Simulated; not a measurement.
Results of a calculation; reference values are marked as such.
Polarisability of the protactinium ion Pa2+, [Rn] 5f2 6d1, at imaginary frequency. Level of theory: scalar-relativistic Kohn-Sham, LB94 model potential, spin-polarised, spherical densities, finite nucleus; open shells are filled with parallel spins first (spin-orbit coupling, left out, can overturn this in heavy ions); Fermi nuclear charge, rms radius 5.6995 fm (a radial shooting solver on a logarithmic mesh with Libxc functionals). Response by self-consistent Sternheimer equations with the Hartree and adiabatic LDA kernel, the relativistic mass of each level held fixed and spin-orbit coupling left out.

w (hartree)  alpha1(iw) (bohr^3)
0.00266                    19.75
0.0143                     19.68
0.0360                     19.32
0.0697                     18.42
0.118                      16.97
0.186                      15.12
0.280                      13.10
0.413                      11.02
0.605                      8.824
0.892                      6.536
1.35                       4.337
2.12                       2.521
3.59                       1.247
6.94                      0.4707
17.5                      0.1079

Static values: alpha1 = 19.75 bohr^3 (2.927 angstrom^3; uncoupled 31.56). C6 = 153.7, triple-dipole C9 = 1881 atomic units. One-pole (London) frequency 4 C6 / (3 alpha1^2) = 0.525 hartree, against 0.721 for minus the highest occupied eigenvalue.

The calculation behind this took 3.9 s (wall time) on one thread (processor not recorded).
